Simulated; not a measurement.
Values are calculated unless marked as measured or tabulated.
All-electron atom: Db IV in [Rn] 5f14 6d2. Level of theory: Dirac Kohn-Sham, PBE, spin-unpolarised, spherical densities, finite nucleus; open shells are shared between the two j in proportion to 2j + 1; Fermi nuclear charge, rms radius 5.96 fm (estimated from 0.836 A^(1/3) + 0.57 fm) (a radial shooting solver on a logarithmic mesh with Libxc functionals).

Unscreened Slater integrals over Kohn-Sham orbitals (hartree). Large and small components are both included.

\begin{tabular}{lr}
integral & value \\ \hline
F0(6d5/2,6d5/2) & 0.42692 \\
F2(6d5/2,6d5/2) & 0.22877 \\
F4(6d5/2,6d5/2) & 0.15282 \\
F0(6d5/2,6d3/2) & 0.43779 \\
F2(6d5/2,6d3/2) & 0.23385 \\
G2(6d5/2,6d3/2) & 0.23304 \\
G4(6d5/2,6d3/2) & 0.15573 \\
F0(6d5/2,5f7/2) & 0.53204 \\
F2(6d5/2,5f7/2) & 0.15721 \\
F4(6d5/2,5f7/2) & 0.078823 \\
G1(6d5/2,5f7/2) & 0.067356 \\
G3(6d5/2,5f7/2) & 0.055132 \\
G5(6d5/2,5f7/2) & 0.042863 \\
F0(6d5/2,5f5/2) & 0.53378 \\
F2(6d5/2,5f5/2) & 0.15295 \\
F4(6d5/2,5f5/2) & 0.075496 \\
G1(6d5/2,5f5/2) & 0.061005 \\
G3(6d5/2,5f5/2) & 0.051064 \\
G5(6d5/2,5f5/2) & 0.039996 \\
F0(6d3/2,6d3/2) & 0.44979 \\
F2(6d3/2,6d3/2) & 0.24069 \\
F0(6d3/2,5f7/2) & 0.55743 \\
F2(6d3/2,5f7/2) & 0.17435 \\
G3(6d3/2,5f7/2) & 0.065557 \\
G5(6d3/2,5f7/2) & 0.050536 \\
F0(6d3/2,5f5/2) & 0.55943 \\
F2(6d3/2,5f5/2) & 0.16989 \\
G1(6d3/2,5f5/2) & 0.074954 \\
G3(6d3/2,5f5/2) & 0.060902 \\
F0(5f7/2,5f7/2) & 0.99678 \\
F2(5f7/2,5f7/2) & 0.49889 \\
F4(5f7/2,5f7/2) & 0.32816 \\
F6(5f7/2,5f7/2) & 0.24201 \\
F0(5f7/2,5f5/2) & 1.0105 \\
F2(5f7/2,5f5/2) & 0.50587 \\
F4(5f7/2,5f5/2) & 0.33292 \\
G2(5f7/2,5f5/2) & 0.50474 \\
G4(5f7/2,5f5/2) & 0.33231 \\
G6(5f7/2,5f5/2) & 0.24517 \\
F0(5f5/2,5f5/2) & 1.0248 \\
F2(5f5/2,5f5/2) & 0.51363 \\
F4(5f5/2,5f5/2) & 0.33834 \\
\end{tabular}

The calculation behind this took 0.23 s (wall time) on one thread (processor not recorded).
